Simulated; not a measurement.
Trial structure: AlGaCl4, start arrangement: trans-bent.

```xyz
6

Al    -0.0018     0.0000    -1.2162
Ga    -0.0018     0.0000     1.2138
Cl    -1.2283     1.6948    -1.9967
Cl    -1.2283    -1.6948    -1.9967
Cl     1.2302     1.7024     1.9978
Cl     1.2302    -1.7024     1.9978
```
Charge 0, spin multiplicity 1.

Q: What does the optimisation end at, by PBE-D3(BJ)/def2-TZVP, restricted?

A: After 8 energy evaluations the energy has fallen by 40.3 kcal/mol and the network of the start is kept, and the end is planar, 5 bonds (1 Al with 3 neighbours, 4 Cl with 1 neighbour, 1 Ga with 3 neighbours), SMILES [Cl][Al]([Cl])[Ga]([Cl])[Cl]. The end point (C2v): not proven a minimum (small imaginary modes left: 13i cm⁻¹).

Final geometry:
Distances (Å): Al1–Ga2 2.501, Al1–Cl3 2.095, Al1–Cl4 2.095, Ga2–Cl5 2.159, Ga2–Cl6 2.159; angles (°): Ga2–Al1–Cl3 120.0, Ga2–Al1–Cl4 120.0, Cl3–Al1–Cl4 119.9, Al1–Ga2–Cl5 123.0, Al1–Ga2–Cl6 123.0, Cl5–Ga2–Cl6 114.1.

Another start of this set ends 11.9 kcal/mol lower at this level (three-dimensional, 5 bonds (1 Al with 4 neighbours, 4 Cl with 1 neighbour, 1 Ga with 2 neighbours); C3v). Bonds are judged by distance (1.2 times the sum of covalent radii, 1.32 for bridging hydrogen, 1.5 where pieces are held stiffly; atoms across a flat four-ring of two O, N, S or halogen bridges, and doubly bridged s-block atoms, are not joined).
